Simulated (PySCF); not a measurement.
## Partial charges of Au(CO)(SiH3)

Au(CO)(SiH3), CH3AuOSi (singlet state).
Cartesian coordinates in Å at the PBE0-D3(BJ)/def2-SVP level; atoms count from 1:
```xyz
7
CH3AuOSi angstrom
Au    -0.0719    0.0174    0.8609
C     -0.2386    0.0921    2.8872
O     -0.3299    0.1419    4.0108
Si     0.1251   -0.0516   -1.5176
H      1.5034    0.3183   -1.9802
H     -0.8231    0.8971   -2.1895
H     -0.1649   -1.4152   -2.0716
```

Density: PBE0/pcSseg-1 (def2-TZVP on Au) (PySCF); schemes: Mulliken and ESP-fitted. Isolated species at its PBE0-D3(BJ)/def2-SVP geometry, gas phase. Atoms past krypton carry effective core potentials; spin–orbit coupling is left out.

Atoms with like bonding are taken together and averaged. Do the Mulliken and ESP-fitted schemes agree on where the charge is highest?

All schemes agree: Mulliken C2 (+0.256); ESP-fitted C2 (+0.417).

Do the Mulliken and ESP-fitted schemes agree on where the charge is lowest?

The schemes don't all agree: Mulliken O3 (-0.138); ESP-fitted Au1 (-0.173).

At which atom do the 2 schemes differ most?

At C2: from +0.256 (Mulliken) to +0.417 e (ESP-fitted), 0.161 e apart.

What partial charge does each atom carry?

In e; atoms taken as equivalent share a row and are averaged (×n: the atom named and its like, n in all):

| atom | environment | Mulliken | ESP-fitted |
| --- | --- | --- | --- |
| Au1 | gold bonded to C and Si | -0.053 | -0.173 |
| C2 | carbon bonded to Au and O | +0.256 | +0.417 |
| O3 | oxygen bonded to C | -0.138 | -0.151 |
| Si4 | silicon bonded to Au and 3 H | +0.178 | +0.112 |
| H5/H6/H7 | hydrogen on Si4 | -0.081 | -0.069 |

Mean size of the charges over all atoms: ESP-fitted 0.151 e, Mulliken 0.124 e. Each set sums to the total charge, 0, to within 0.001 e. The Mulliken scheme gives each basis function's population to the atom it is centred on and halves the overlap population of two atoms between them. The ESP scheme fits charges at the nuclei, held to the total charge, to the electrostatic potential on points at 1.4 to 2.0 times the van der Waals radii.

How many electrons does the ESP-fitted scheme count on Si4?

Z − q = 14 − (+0.112) = 13.888.

Sum the charges by element, for elements with more than one atom.

```tsv
element	atoms	Mulliken	ESP-fitted
H	3	-0.242	-0.206
```

The run behind these numbers computed NMR shieldings as well. Time: 5.7 s wall. Hardware: one thread, Arm Neoverse V2, on a shared host.
